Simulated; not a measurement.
`[F][AlH][SiH2][SiH2][AlH2]`. The species carries charge 0 and has multiplicity 1.

```xyz
12

F    -1.601   -0.981    0.296
Al   -0.321   -1.473    1.368
Si    1.631   -0.237    0.630
Si    0.450    1.476   -0.456
Al   -1.522    0.198   -1.267
H    -0.906   -2.496    2.418
H     2.583    0.056    1.737
H     2.300   -1.150   -0.343
H     1.351    2.157   -1.430
H     0.152    2.455    0.635
H    -1.163   -0.887   -2.378
H    -2.955    0.881   -1.209
```

List the harmonic frequencies (cm⁻¹, unscaled) at PBE0-D4/def2-TZVP. (Estimate.)

The program gave: 52, 61, 147, 202, 295, 298, 318, 360, 375, 392, 429, 469, 492, 540, 572, 587, 640, 659, 689, 715, 753, 900, 918, 1884, 1910, 1956, 2169, 2184, 2195, 2206.

Is this a minimum?

Yes, all 30 modes are real.

Give the ideal-gas thermochemistry at 298.15 K and 1 bar (rigid rotor, harmonic oscillator; point group C1, symmetry number 1).

Zero-point energy 151.7 kJ/mol; H(298) − E = 180.3 kJ/mol; entropy 404.0 J/(mol·K), of which translation 170.1, rotation 120.5, vibration 113.3; G(298) − E = 59.8 kJ/mol. Modes under 100 cm⁻¹ are hindered rotations or soft bends, so the harmonic entropy is rough.

Rotational constants (cm⁻¹)?

0.06645, 0.06201, 0.03483.

Wall times of runs on this molecule (12 atoms): PBE0-D4/def2-TZVP relaxation, 59 s; PBE0-D4/def2-TZVP vibrational analysis, 3.9 min. They ran on 4 threads of Arm Neoverse V1. The hosts were shared with other jobs. The program was a development build.
